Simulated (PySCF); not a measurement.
PySCF input file for Ge(H)4 cation (GeH₄), SMILES [GeH4] (connectivity only; charge and spin as stated), charge +1, multiplicity 2, B3LYP/def2-TZVPD. Coordinates come from a B3LYP-D3(BJ)/def2-TZVPD optimisation. A frequency run showed that this geometry is not a minimum. The spin state was assumed, not searched. The isomer is the one that the SMILES or the coordinates give; other isomers of the formula were not compared.

```python
import numpy as np
from pyscf import gto, scf, dft, lo
from pyscf.data import radii
from pyscf.prop.polarizability import uks as pol

mol = gto.M(
    atom='''
    Ge    0.00000000    0.00000000   -0.00000000
    H     1.03257416   -1.03257416   -0.57269143
    H     1.03257417    1.03257416    0.57269142
    H    -1.03257417   -1.03257417    0.57269143
    H    -1.03257417    1.03257417   -0.57269142
    ''',
    basis='def2-TZVPD',
    charge=1,
    spin=1,
    max_memory=1600,
    verbose=4,
)
mf = dft.UKS(mol, xc='b3lyp').density_fit(auxbasis='def2-universal-jkfit')
mf.grids.level = 3
mf.conv_tol = 1e-10
mf.max_cycle = 100
mf.kernel()
fine, coarse = mf.grids, dft.Grids(mol).set(level=1).build(with_non0tab=True)
for _ in range(3):  # follow internal instabilities
    mf.grids = coarse
    mo, _, stable, _ = mf.stability(return_status=True, nroots=4)
    mf.grids = fine
    if stable:
        break
    mf.kernel(mf.make_rdm1(mo, mf.mo_occ))
mf.analyze()

# [left out here: the lines that compute and print the populations, bond orders and multipoles]
```

Program output:

```
PySCF version 2.14.0

[INPUT] verbose = 4
[INPUT] num. atoms = 5
[INPUT] num. electrons = 35
[INPUT] charge = 1
[INPUT] spin (= nelec alpha-beta = 2S) = 1
[INPUT] symmetry False subgroup None
[INPUT] Mole.unit = angstrom
[INPUT] Symbol           X                Y                Z      unit          X                Y                Z       unit  Magmom
[INPUT]  1 Ge     0.000000000000   0.000000000000   0.000000000000 AA    0.000000000000   0.000000000000   0.000000000000 Bohr   0.0
[INPUT]  2 H      1.032574160000  -1.032574160000  -0.572691430000 AA    1.951282365703  -1.951282365703  -1.082229956586 Bohr   0.0
[INPUT]  3 H      1.032574170000   1.032574160000   0.572691420000 AA    1.951282384600   1.951282365703   1.082229937688 Bohr   0.0
[INPUT]  4 H     -1.032574170000  -1.032574170000   0.572691430000 AA   -1.951282384600  -1.951282384600   1.082229956586 Bohr   0.0
[INPUT]  5 H     -1.032574170000   1.032574170000  -0.572691420000 AA   -1.951282384600   1.951282384600  -1.082229937688 Bohr   0.0

nuclear repulsion = 44.4413128244279
number of shells = 38
number of NR pGTOs = 150
number of NR cGTOs = 90
basis = def2-TZVPD
ecp = {}


[settings echo left out]
init E= -2078.59802755752
  alpha nocc = 18  HOMO = -0.289337358683004  LUMO = -0.0573491791395968
  beta  nocc = 17  HOMO = -0.369683530729871  LUMO = -0.289337358683006

WARN: HOMO -0.289337358683004 >= LUMO -0.289337358683006

cycle= 1 E= -2078.96289303391  delta_E= -0.365  |g|= 0.537  |ddm|= 1.35
  alpha nocc = 18  HOMO = -0.624284754055906  LUMO = -0.315336333654824
  beta  nocc = 17  HOMO = -0.663989490471044  LUMO = -0.538844038418949
  HOMO = -0.624284754056  LUMO = -0.538844038419  gap/eV = 2.32496
cycle= 2 E= -2078.95346597569  delta_E= 0.00943  |g|= 0.665  |ddm|= 0.642
  alpha nocc = 18  HOMO = -0.5930633368369  LUMO = -0.281661897500009
  beta  nocc = 17  HOMO = -0.628988163773496  LUMO = -0.503517075581888
  HOMO = -0.593063336837  LUMO = -0.503517075582  gap/eV = 2.43668
cycle= 3 E= -2079.02007137676  delta_E= -0.0666  |g|= 0.0161  |ddm|= 0.377
  alpha nocc = 18  HOMO = -0.582935355314897  LUMO = -0.270874507663886
  beta  nocc = 17  HOMO = -0.615501880473034  LUMO = -0.48962393386722
  HOMO = -0.582935355315  LUMO = -0.489623933867  gap/eV = 2.53913
cycle= 4 E= -2079.02029259756  delta_E= -0.000221  |g|= 0.00713  |ddm|= 0.0395
  alpha nocc = 18  HOMO = -0.584407746384205  LUMO = -0.271911470482995
  beta  nocc = 17  HOMO = -0.616096421892099  LUMO = -0.489828808789951
  HOMO = -0.584407746384  LUMO = -0.48982880879  gap/eV = 2.57362
cycle= 5 E= -2079.02032936388  delta_E= -3.68e-05  |g|= 0.00154  |ddm|= 0.0108
  alpha nocc = 18  HOMO = -0.584825565064344  LUMO = -0.271957365423829
  beta  nocc = 17  HOMO = -0.616055691712006  LUMO = -0.489634332631558
  HOMO = -0.584825565064  LUMO = -0.489634332632  gap/eV = 2.59029
cycle= 6 E= -2079.0203327521  delta_E= -3.39e-06  |g|= 0.00026  |ddm|= 0.00376
  alpha nocc = 18  HOMO = -0.58483732911533  LUMO = -0.271963773893262
  beta  nocc = 17  HOMO = -0.615985888028681  LUMO = -0.489566801431821
  HOMO = -0.584837329115  LUMO = -0.489566801432  gap/eV = 2.59244
cycle= 7 E= -2079.02033287564  delta_E= -1.24e-07  |g|= 3.14e-05  |ddm|= 0.000859
  alpha nocc = 18  HOMO = -0.584836146678687  LUMO = -0.271963755320853
  beta  nocc = 17  HOMO = -0.615985590425215  LUMO = -0.489568006306442
  HOMO = -0.584836146679  LUMO = -0.489568006306  gap/eV = 2.59238
cycle= 8 E= -2079.02033287728  delta_E= -1.63e-09  |g|= 4.18e-06  |ddm|= 9.37e-05
  alpha nocc = 18  HOMO = -0.584835755301249  LUMO = -0.27196351187243
  beta  nocc = 17  HOMO = -0.61598461590749  LUMO = -0.489567916550986
  HOMO = -0.584835755301  LUMO = -0.489567916551  gap/eV = 2.59237
cycle= 9 E= -2079.02033287731  delta_E= -2.96e-11  |g|= 3.27e-07  |ddm|= 1.01e-05
  alpha nocc = 18  HOMO = -0.584835752956294  LUMO = -0.271963498220157
  beta  nocc = 17  HOMO = -0.615984585188414  LUMO = -0.489567924747518
  HOMO = -0.584835752956  LUMO = -0.489567924748  gap/eV = 2.59237
Extra cycle  E= -2079.0203328773  delta_E= 8.19e-12  |g|= 8.54e-08  |ddm|= 5.51e-07
converged SCF energy = -2079.0203328773  <S^2> = 0.75746129  2S+1 = 2.0074474
tot grids = 17304
uhf_internal: lowest eigs of H = [0.15937655 0.15938322 0.47007343 0.4780805 ]
<class 'pyscf.df.df_jk.DFUKS'> wavefunction is stable in the internal stability analysis
**** SCF Summaries ****
Total Energy =                       -2079.020332877297733
Nuclear Repulsion Energy =              44.441312824427911
One-electron Energy =                -2974.628882912058543
Two-electron Energy =                  851.167237210332814
Two-electron Coulomb Energy =          931.374368250763382
DFT Exchange-Correlation Energy =      -80.207131040430511
HOMO-LUMO gap [eV] =                     2.592369648676049
**** MO energy ****
                             alpha | beta                alpha | beta
MO #1   energy= -399.042180112652  | -399.041814709499  occ= 1 | 1
[...]
spin_pop of  0 Ge 3dx2-y2    0.00001
spin_pop of  0 Ge 4dxy      0.00298
spin_pop of  0 Ge 4dyz      0.00063
spin_pop of  0 Ge 4dz^2    -0.00043
spin_pop of  0 Ge 4dxz      0.00063
spin_pop of  0 Ge 4dx2-y2   -0.00001
spin_pop of  0 Ge 5dxy      0.00029
spin_pop of  0 Ge 5dyz      0.00022
spin_pop of  0 Ge 5dz^2    -0.00030
spin_pop of  0 Ge 5dxz      0.00022
spin_pop of  0 Ge 5dx2-y2   -0.00000
spin_pop of  0 Ge 6dxy      0.00084
spin_pop of  0 Ge 6dyz      0.00005
spin_pop of  0 Ge 6dz^2     0.00000
spin_pop of  0 Ge 6dxz      0.00005
spin_pop of  0 Ge 6dx2-y2   -0.00000
spin_pop of  0 Ge 7dxy      0.00009
spin_pop of  0 Ge 7dyz      0.00006
spin_pop of  0 Ge 7dz^2    -0.00002
spin_pop of  0 Ge 7dxz      0.00006
spin_pop of  0 Ge 7dx2-y2    0.00000
spin_pop of  0 Ge 4f-3      0.00002
spin_pop of  0 Ge 4f-2      0.00057
spin_pop of  0 Ge 4f-1     -0.00012
spin_pop of  0 Ge 4f+0      0.00001
spin_pop of  0 Ge 4f+1     -0.00012
spin_pop of  0 Ge 4f+2      0.00000
spin_pop of  0 Ge 4f+3      0.00002
spin_pop of  1 H 1s        0.18625
spin_pop of  1 H 2s        0.00092
spin_pop of  1 H 3s        0.00010
spin_pop of  1 H 2px       0.00050
spin_pop of  1 H 2py       0.00050
spin_pop of  1 H 2pz       0.00014
spin_pop of  1 H 3px       0.00008
spin_pop of  1 H 3py       0.00008
spin_pop of  1 H 3pz       0.00040
spin_pop of  2 H 1s        0.18625
spin_pop of  2 H 2s        0.00092
spin_pop of  2 H 3s        0.00010
spin_pop of  2 H 2px       0.00050
spin_pop of  2 H 2py       0.00050
spin_pop of  2 H 2pz       0.00014
spin_pop of  2 H 3px       0.00008
spin_pop of  2 H 3py       0.00008
spin_pop of  2 H 3pz       0.00040
spin_pop of  3 H 1s        0.18625
spin_pop of  3 H 2s        0.00092
spin_pop of  3 H 3s        0.00010
spin_pop of  3 H 2px       0.00050
spin_pop of  3 H 2py       0.00050
spin_pop of  3 H 2pz       0.00014
spin_pop of  3 H 3px       0.00008
spin_pop of  3 H 3py       0.00008
spin_pop of  3 H 3pz       0.00040
spin_pop of  4 H 1s        0.18625
spin_pop of  4 H 2s        0.00092
spin_pop of  4 H 3s        0.00010
spin_pop of  4 H 2px       0.00050
spin_pop of  4 H 2py       0.00050
spin_pop of  4 H 2pz       0.00014
spin_pop of  4 H 3px       0.00008
spin_pop of  4 H 3py       0.00008
spin_pop of  4 H 3pz       0.00040
 ** Mulliken Spin Density (per atom)  **
spin density of  0 Ge =      0.24418
spin density of  1 H =      0.18896
spin density of  2 H =      0.18896
spin density of  3 H =      0.18896
spin density of  4 H =      0.18896
 ** Mulliken pop alpha/beta on meta-lowdin orthogonal AOs **
 ** Mulliken pop       alpha | beta **
pop of  0 Ge 1s        0.99999 | 0.99999
pop of  0 Ge 2s        0.99984 | 0.99984
pop of  0 Ge 3s        0.99947 | 0.99947
pop of  0 Ge 4s        0.59440 | 0.62308
pop of  0 Ge 5s        0.00404 | 0.00365
pop of  0 Ge 6s        0.00068 | 0.00062
pop of  0 Ge 7s        0.00010 | 0.00010
pop of  0 Ge 2px       0.99998 | 0.99998
pop of  0 Ge 2py       0.99998 | 0.99998
pop of  0 Ge 2pz       0.99998 | 0.99998
pop of  0 Ge 3px       0.99992 | 0.99992
pop of  0 Ge 3py       0.99992 | 0.99992
pop of  0 Ge 3pz       0.99990 | 0.99987
pop of  0 Ge 4px       0.43057 | 0.48340
pop of  0 Ge 4py       0.43057 | 0.48340
pop of  0 Ge 4pz       0.36371 | 0.00007
pop of  0 Ge 5px       0.00871 | 0.00756
pop of  0 Ge 5py       0.00871 | 0.00756
pop of  0 Ge 5pz       0.00560 | 0.00006
pop of  0 Ge 6px       0.00032 | 0.00027
pop of  0 Ge 6py       0.00032 | 0.00027
pop of  0 Ge 6pz       0.00014 | 0.00004
pop of  0 Ge 3dxy      0.99939 | 0.99853
pop of  0 Ge 3dyz      0.99968 | 0.99974
pop of  0 Ge 3dz^2     0.99967 | 0.99977
pop of  0 Ge 3dxz      0.99968 | 0.99974
pop of  0 Ge 3dx2-y2    0.99977 | 0.99977
pop of  0 Ge 4dxy      0.00308 | 0.00010
pop of  0 Ge 4dyz      0.00180 | 0.00117
pop of  0 Ge 4dz^2     0.00024 | 0.00068
pop of  0 Ge 4dxz      0.00180 | 0.00117
pop of  0 Ge 4dx2-y2    0.00010 | 0.00011
pop of  0 Ge 5dxy      0.00030 | 0.00001
pop of  0 Ge 5dyz      0.00072 | 0.00050
pop of  0 Ge 5dz^2     0.00015 | 0.00046
pop of  0 Ge 5dxz      0.00072 | 0.00050
pop of  0 Ge 5dx2-y2    0.00006 | 0.00006
pop of  0 Ge 6dxy      0.00093 | 0.00009
pop of  0 Ge 6dyz      0.00017 | 0.00013
pop of  0 Ge 6dz^2     0.00003 | 0.00003
pop of  0 Ge 6dxz      0.00017 | 0.00013
pop of  0 Ge 6dx2-y2    0.00001 | 0.00001
pop of  0 Ge 7dxy      0.00012 | 0.00003
pop of  0 Ge 7dyz      0.00009 | 0.00003
pop of  0 Ge 7dz^2     0.00003 | 0.00005
pop of  0 Ge 7dxz      0.00009 | 0.00003
pop of  0 Ge 7dx2-y2    0.00001 | 0.00001
pop of  0 Ge 4f-3      0.00020 | 0.00018
pop of  0 Ge 4f-2      0.00133 | 0.00076
pop of  0 Ge 4f-1      0.00001 | 0.00013
pop of  0 Ge 4f+0      0.00001 | 0.00000
pop of  0 Ge 4f+1      0.00001 | 0.00013
pop of  0 Ge 4f+2      0.00000 | 0.00000
pop of  0 Ge 4f+3      0.00020 | 0.00018
pop of  1 H 1s        0.52650 | 0.34025
pop of  1 H 2s        0.00444 | 0.00352
pop of  1 H 3s        0.00037 | 0.00027
pop of  1 H 2px       0.00130 | 0.00080
pop of  1 H 2py       0.00130 | 0.00080
pop of  1 H 2pz       0.00028 | 0.00014
pop of  1 H 3px       0.00050 | 0.00042
pop of  1 H 3py       0.00050 | 0.00042
pop of  1 H 3pz       0.00046 | 0.00006
pop of  2 H 1s        0.52650 | 0.34025
pop of  2 H 2s        0.00444 | 0.00352
pop of  2 H 3s        0.00037 | 0.00027
pop of  2 H 2px       0.00130 | 0.00080
pop of  2 H 2py       0.00130 | 0.00080
pop of  2 H 2pz       0.00028 | 0.00014
pop of  2 H 3px       0.00050 | 0.00042
pop of  2 H 3py       0.00050 | 0.00042
pop of  2 H 3pz       0.00046 | 0.00006
pop of  3 H 1s        0.52650 | 0.34025
pop of  3 H 2s        0.00444 | 0.00352
pop of  3 H 3s        0.00037 | 0.00027
pop of  3 H 2px       0.00130 | 0.00080
pop of  3 H 2py       0.00130 | 0.00080
pop of  3 H 2pz       0.00028 | 0.00014
pop of  3 H 3px       0.00050 | 0.00042
pop of  3 H 3py       0.00050 | 0.00042
pop of  3 H 3pz       0.00046 | 0.00006
pop of  4 H 1s        0.52650 | 0.34025
pop of  4 H 2s        0.00444 | 0.00352
pop of  4 H 3s        0.00037 | 0.00027
pop of  4 H 2px       0.00130 | 0.00080
pop of  4 H 2py       0.00130 | 0.00080
pop of  4 H 2pz       0.00028 | 0.00014
pop of  4 H 3px       0.00050 | 0.00042
pop of  4 H 3py       0.00050 | 0.00042
pop of  4 H 3pz       0.00046 | 0.00006
In total            18.00000 | 17.00000
 [note: PySCF takes these on meta-Lowdin orbitals]
 ** Mulliken atomic charges   ( Nelec_alpha | Nelec_beta ) **
charge of  0Ge =      0.52938  (    15.85740     15.61322 )
charge of  1H =      0.11765  (     0.53565      0.34669 )
charge of  2H =      0.11765  (     0.53565      0.34669 )
charge of  3H =      0.11765  (     0.53565      0.34669 )
charge of  4H =      0.11765  (     0.53565      0.34669 )

WARN: System has nonzero charge 1; the dipole moment is origin-dependent.
Location of origin: [0. 0. 0.]

Dipole moment(X, Y, Z, Debye): -0.00000, -0.00000,  0.00000
Mulliken charges [0.322  0.1695 0.1695 0.1695 0.1695] spin [0.2395 0.1901 0.1901 0.1901 0.1901]
lowdin charges [ 1.0427 -0.0107 -0.0107 -0.0107 -0.0107] spin [0.4047 0.1488 0.1488 0.1488 0.1488]
meta_lowdin charges [0.5294 0.1177 0.1177 0.1177 0.1177] spin [0.2442 0.189  0.189  0.189  0.189 ]
bond order Ge1-H2: Mayer 0.797, Wiberg (Lowdin) 0.875
bond order Ge1-H3: Mayer 0.797, Wiberg (Lowdin) 0.875
bond order H2-H3: Mayer -0.000, Wiberg (Lowdin) 0.138
bond order Ge1-H4: Mayer 0.797, Wiberg (Lowdin) 0.875
bond order H2-H4: Mayer -0.000, Wiberg (Lowdin) 0.138
bond order H3-H4: Mayer 0.082, Wiberg (Lowdin) 0.128
bond order Ge1-H5: Mayer 0.797, Wiberg (Lowdin) 0.875
bond order H2-H5: Mayer 0.082, Wiberg (Lowdin) 0.128
bond order H3-H5: Mayer -0.000, Wiberg (Lowdin) 0.138
bond order H4-H5: Mayer -0.000, Wiberg (Lowdin) 0.138
dipole / D [-0. -0.  0.] traceless quadrupole (Buckingham) / D A [[ 0.2916  0.     -0.    ]
 [ 0.      0.2916 -0.    ]
 [-0.     -0.     -0.5832]]
ESP charges [0.5026 0.1243 0.1243 0.1243 0.1243]
Isotropic polarizability 33.6047683541
Polarizability anisotropy 15.072035674
```

Self-consistency was reached.

Cost: about 30 core-seconds (a rough figure).
